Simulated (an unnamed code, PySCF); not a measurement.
Atom: potassium atom, K (charge 0, doublet).

Wanted: electron affinity to the singlet, in eV. Terms: six Cartesian d functions in 6-31G* and its kin unless marked 5d; each state is the SCF solution reached for its charge and spin; spin-orbit terms left out; UHF or UKS for open shells; non-relativistic.

```json
[
 {"species": "charge -1, singlet", "coefficient": "-1", "E at B3LYP/6-31G* (unnamed code), Eh": "-599.90872", "E at M06-2X/def2-TZVPD (PySCF), Eh": "-599.91683"},
 {"species": "charge 0, doublet", "coefficient": "+1", "E at B3LYP/6-31G* (unnamed code), Eh": "-599.89123", "E at M06-2X/def2-TZVPD (PySCF), Eh": "-599.89847"}
]
```

Measured values: pymatgen's periodic table; they hold spin-orbit and core effects.  Value to compare with, the measured value: 0.50 eV. 1 Eh = 27.2114 eV.

Work the quantity out at each level, and compare with the measured value.


- B3LYP/6-31G*: the sum of coefficient times E is 0.01749 Eh, or 0.476 eV. Result: 0.48 eV. Its error against the measured value is -0.02 eV.
- M06-2X/def2-TZVPD: the sum of coefficient times E is 0.01836 Eh, or 0.500 eV. Result: 0.50 eV. Its error against the measured value is 0.00 eV.

The unnamed code is an electronic-structure program.
